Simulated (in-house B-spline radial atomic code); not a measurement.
## Response and correlation of Mc II (Mc+)

Closed shell [Rn] 5f14 6d10 7s2 (7p1/2)2. Computed with an all-electron radial atomic-structure program (B-spline basis): Dirac-Hartree-Fock, relativistic RPA (time-dependent Dirac-Hartree-Fock) for the response and second-order many-body perturbation theory for correlation, no-pair Dirac-Coulomb Hamiltonian, finite nucleus.

The shells are closed in jj coupling only; the real ground state mixes other jj configurations.

The configuration is carried over from the isoelectronic series.

Command:
```bash
python run_mb.py task.json out
```
Settings (nuclear radius in fm, box in bohr, cutoff in hartree; a minus after a letter marks j = l - 1/2):
```
basis_form          2
Z                   115
core_configuration  [Rn] 5f14 6d10 7s2 7p-2
rms_radius          6.10357
mass_number         290
speed_of_light      137.036
box_radius          25.846
lmax                7
intervals           64
virtual_cutoff      330625.0
```

Time taken, with all properties: 31 s on 1 thread of Intel(R) Xeon(R) 6975P-C (shared host).

| multipole (bohr³, bohr⁵, bohr⁷) | uncoupled | coupled RPA |
| --- | --- | --- |
| dipole | 17.702 | 16.448 |
| quadrupole | 110.84 | 167.83 |
| octupole | 969.21 | ? |

Problem. What is the coupled octupole polarisability?

Solution. 1309.3 atomic units, +35 % against the uncoupled value.

Problem. Which subshells carry the dipole polarisability?

Solution. 7p1/2 50.7 %, 7s1/2 23.3 %, 6d5/2 20.1 %.

Problem. What does the dipole shielding factor come to?

Solution. The dipole shielding factor is 0.995, against the exact N/Z = 114/115 = 0.991 of the non-relativistic theorem.

Dipole polarisability at imaginary frequency:

```csv
u (Eh),α(iu) (bohr³)
0,16.45
0.0566,16.31
0.141,15.66
0.283,13.84
0.424,11.88
0.566,10.13
0.849,7.554
1.13,5.864
1.41,4.704
1.98,3.225
2.83,2.066
4.24,1.194
5.66,0.7911
8.49,0.4328
14.1,0.1926
28.3,0.05745
```

Problem. What dispersion coefficients follow for two such ions (the dispersion part alone)?

Solution. C6 = (3/π)∫α(iu)²du = 163.9 hartree·bohr⁶ and C8 = 6041 hartree·bohr⁸.

Lowest J = 1 odd-parity excitations:

| energy (eV) | oscillator strength | leading channel | weight |
| --- | --- | --- | --- |
| 10.196 | 0.186 | 7p1/2 → s1/2 | 0.989 |
| 12.494 | 0.735 | 7p1/2 → d3/2 | 0.981 |
| 14.15 | 0.0624 | 7p1/2 → s1/2 | 0.989 |
| 15.02 | 0.15 | 7p1/2 → d3/2 | 0.986 |
| 15.805 | 0.0475 | 7p1/2 → s1/2 | 0.979 |
| 16.315 | 0.0422 | 7p1/2 → d3/2 | 0.967 |
| 16.782 | 0.402 | 7s1/2 → p3/2 | 0.685 |

Second-order correlation energy by the highest angular momentum of the excited pair (hartree): s -0.06835, p -0.4462, d -1.023, f -2.113, g -3.028, h -1.035, i -0.4773, k -0.239.

Problem. What is the second-order correlation energy at the partial-wave limit?

Solution. The listed waves sum to -8.4305 hartree; extrapolating the increments as (l + 1/2)⁻⁴ gives -8.919 hartree, -2.13 eV per electron.
